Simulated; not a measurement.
Values are calculated unless marked as measured or tabulated.
Pa+, 90 electrons, occupied as [Rn] 5f2 7s2.

Level of theory: Dirac Kohn-Sham, PBE, spin-unpolarised, spherical densities, point nucleus; open shells fill j = l - 1/2 first (a radial shooting solver on a logarithmic mesh with Libxc functionals).

Energy parts (eV):
total: -742920.88
kinetic: 906410.93
electron-nucleus: -1913621.83
Hartree: 277050.18
exchange-correlation: -12760.16

Orbitals (lengths in bohr, moments of r in powers of bohr; r(max) is where P^2 peaks; r(90%) holds 90 % of the orbital's charge):
| orbital | occ. | eigenvalue (eV) | <r> | r(max) | <r^2> | r(90%) |
|---|---|---|---|---|---|---|
| 1s1/2 | 2 | -112800.8 | 0.01386 | 0.008271 | 0.0002695 | 0.0256 |
| 2s1/2 | 2 | -20983.41 | 0.05744 | 0.04933 | 0.003980 | 0.0908 |
| 2p1/2 | 2 | -20221.16 | 0.04660 | 0.03532 | 0.002751 | 0.0788 |
| 2p3/2 | 4 | -16593.56 | 0.05670 | 0.04413 | 0.003918 | 0.0922 |
| 3s1/2 | 2 | -5280.956 | 0.1495 | 0.1392 | 0.02575 | 0.221 |
| 3p1/2 | 2 | -4935.846 | 0.1406 | 0.1290 | 0.02317 | 0.213 |
| 3p3/2 | 4 | -4102.424 | 0.1588 | 0.1465 | 0.02932 | 0.238 |
| 3d3/2 | 4 | -3556.039 | 0.1370 | 0.1128 | 0.02203 | 0.213 |
| 3d5/2 | 6 | -3386.078 | 0.1424 | 0.1174 | 0.02367 | 0.220 |
| 4s1/2 | 2 | -1340.363 | 0.3256 | 0.3101 | 0.1198 | 0.466 |
| 4p1/2 | 2 | -1185.633 | 0.3242 | 0.3062 | 0.1198 | 0.470 |
| 4p3/2 | 4 | -969.6079 | 0.3605 | 0.3404 | 0.1476 | 0.521 |
| 4d3/2 | 4 | -723.1933 | 0.3579 | 0.3284 | 0.1476 | 0.531 |
| 4d5/2 | 6 | -683.3708 | 0.3688 | 0.3383 | 0.1566 | 0.546 |
| 4f5/2 | 6 | -359.8750 | 0.3597 | 0.2888 | 0.1518 | 0.559 |
| 4f7/2 | 8 | -349.6107 | 0.3651 | 0.2931 | 0.1563 | 0.567 |
| 5s1/2 | 2 | -300.2223 | 0.6827 | 0.6473 | 0.5211 | 0.964 |
| 5p1/2 | 2 | -240.8597 | 0.7118 | 0.6672 | 0.5690 | 1.01 |
| 5p3/2 | 4 | -190.6404 | 0.7911 | 0.7391 | 0.7025 | 1.13 |
| 5d3/2 | 4 | -104.0649 | 0.8919 | 0.8028 | 0.9039 | 1.30 |
| 5d5/2 | 6 | -96.6695 | 0.9204 | 0.8266 | 0.9627 | 1.34 |
| 6s1/2 | 2 | -52.5861 | 1.511 | 1.386 | 2.548 | 2.14 |
| 6p1/2 | 2 | -35.6120 | 1.691 | 1.517 | 3.210 | 2.43 |
| 6p3/2 | 4 | -27.3717 | 1.920 | 1.708 | 4.146 | 2.77 |
| 7s1/2 | 2 | -9.7184 | 3.767 | 3.378 | 15.84 | 5.39 |
| 5f5/2 | 2 | -9.6573 | 1.541 | 1.104 | 2.962 | 2.52 |
| 5f7/2 | 0 | -8.9421 | 1.589 | 1.127 | 3.168 | 2.62 |

The highest occupied level is 5f5/2 at -9.657 eV. The density falls to 0.001 e/bohr^3 at r = 5.03 bohr. Summed over all electrons, <r^2> = 85.32 bohr^2, which gives a Langevin (diamagnetic) susceptibility term of -67.6 x 10^-6 cm^3/mol. For comparison, the ionisation energy in NIST's Atomic Spectra Database is 11.9 eV (semi-empirical). In exact Kohn-Sham theory the highest level is minus the ionisation energy, but local and semilocal functionals leave it too shallow, through self-interaction and a potential that decays too fast; potentials with the right tail come closer.

Beside tabulated values, note that spin-unpolarised runs miss the spin-polarisation part of the exchange energy of open shells.

Time and hardware: the calculation behind this took 0.3 s on one thread (processor not recorded).
